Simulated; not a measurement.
Gas-phase electronic energies from the program, PBE0-D4/def2-TZVP geometries. CBS: MP2 limit from def2 TZ/QZ plus the TZ coupled-cluster correction, frozen cores. This one scheme is used for every species. DFT in def2-TZVPP. Scalar relativity is left out up to krypton. One conformer a species, not always the lowest.

`C[S][Zn][NH2]` + `[AlH2][Cl]` → `[NH2][Zn][AlH][Cl]` + CH₃SH  (formal exchange of groups at a Zn–S bond)

`C[S][Zn][NH2]`:

```xyz
9

C    -1.088    0.430   -1.700
S    -1.584    0.621    0.045
Zn    0.160   -0.065    1.105
N     1.679   -0.663    1.900
H    -1.935    0.763   -2.299
H    -0.876   -0.609   -1.949
H    -0.227    1.051   -1.945
H     1.636   -1.527    2.419
H     2.234   -0.002    2.423
```

`[AlH2][Cl]`:

Cartesian coordinates in Å:
```
Al -0.054 -0.051 -0.142
Cl 0.649 0.613 1.719
H -1.398 -0.872 -0.162
H 0.803 0.309 -1.414
```

`[NH2][Zn][AlH][Cl]`:

```xyz
7

N     0.116   -2.082   -0.740
Zn    0.024   -0.340   -0.215
Al   -0.200    1.987    0.510
Cl   -0.270    2.338    2.596
H     0.335   -2.368   -1.681
H     0.289   -2.844   -0.104
H    -0.293    3.309   -0.364
```

CH₃SH:

```xyz
6

C    -0.012    0.359    0.335
S     0.333   -1.308   -0.270
H     0.561    1.108   -0.210
H     0.303    0.374    1.379
H    -1.075    0.589    0.290
H    -0.109   -1.123   -1.523
```

| level | ΔE (eV) |
| --- | --- |
| r2SCAN0-D4 | 0.43 |
| BHLYP-D4 | 0.43 |
| BLYP | 0.33 |
| PBE0 | 0.35 |
| LC-ωPBE | 0.42 |
| HF/def2-SVP | 0.47 |
| HF/def2-TZVPP | 0.47 |
| MP2/def2-TZVPP | 0.51 |

(1) What does CCSD(T)/CBS give? (Estimate.)

Largest T1 diagnostic among the species: 0.015.

Results:

(1) Computed: +0.46 eV. The listed levels differ from it by -0.03, -0.03, -0.13, -0.11, -0.04, 0.01, 0.01, 0.05 eV.

Leaving LDA and LC-ωPBE aside and taking each functional with its dispersion term where it has one, the values, not all of them listed here, spread over 0.16 eV, from PBE-D4 to B97M-V. At CCSD(T), def2-SVP lies −0.05 eV from the extrapolated value and def2-TZVPP −0.05 eV.

CCSD(T)/CBS has its own doubt, a few kJ/mol, so smaller differences from it don't rank the levels.

Wall times of runs on species here (4 to 9 atoms): CCSD(T)/def2-SVP single point (2 runs), 0.2 s each on 4 threads; PBE-D4/def2-TZVPP single point (4 runs), 0.4 to 3.1 s each on 2 to 4 threads; PBE0-D4/def2-TZVPP single point (4 runs), 0.35 to 4.1 s each on 2 to 4 threads; BHLYP-D4/def2-TZVPP single point (4 runs), 0.4 to 4.7 s each on 2 to 4 threads; B97M-V/def2-TZVPP single point (4 runs), 0.9 to 12 s each on 2 to 4 threads; PBE0-D4/def2-TZVP vibrational analysis (4 runs), 2.9 s to 2.1 min each on 2 to 4 threads. They ran on various Arm Neoverse and Intel Xeon processors. The hosts were shared, so the times are rough. The program was a development build.
